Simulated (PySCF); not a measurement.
Mean polarisability (bohr³) of eight silicon and germanium compounds: PBE beside ωB97X, computed with PySCF for isolated molecules in the bases named; differences from unrounded values. The eight are the first of their class met in an unordered collection, after screening for sound electronic states; none was chosen by its value. Each molecule has one DFT geometry for both levels.

| molecule | basis | ωB97X | PBE | difference |
|---|---|---|---|---|
| CH2ClFO2Si, SMILES O=CO[Si@@H](F)Cl | def2-TZVP | 49.7 | 52.8 | 3.1 |
| FH5O3Si2, SMILES O[Si](O)([SiH2]F)O | def2-TZVP | 58.7 | 63.3 | 4.6 |
| B(Me)2(SiH3) (C₂H₉BSi), SMILES [SiH3]B(C)C | def2-TZVP | 68.2 | 72.5 | 4.3 |
| Se(Br)(SiH3) (BrH₃SeSi), SMILES [SiH3][Se]Br | def2-TZVPD | 81.3 | 84.8 | 3.6 |
| C3H6F2Si, SMILES C/C=C(\F)[SiH2]F | def2-TZVP | 61.8 | 65.0 | 3.2 |
| H4S3Si, SMILES S[SiH](S)S | def2-TZVP | 80.2 | 84.6 | 4.4 |
| C2H5ClFNSi, SMILES C/N=C/[Si@H](F)Cl | def2-TZVP | 67.1 | 71.7 | 4.6 |
| C₂H₅FSi₂, SMILES C#C[Si@@H](F)[SiH3] | def2-TZVP | 74.0 | 78.4 | 4.4 |

PBE lies below ωB97X in 0 and above it in 8 of the eight; the mean signed difference is 4.0 and the largest 4.6 bohr³.
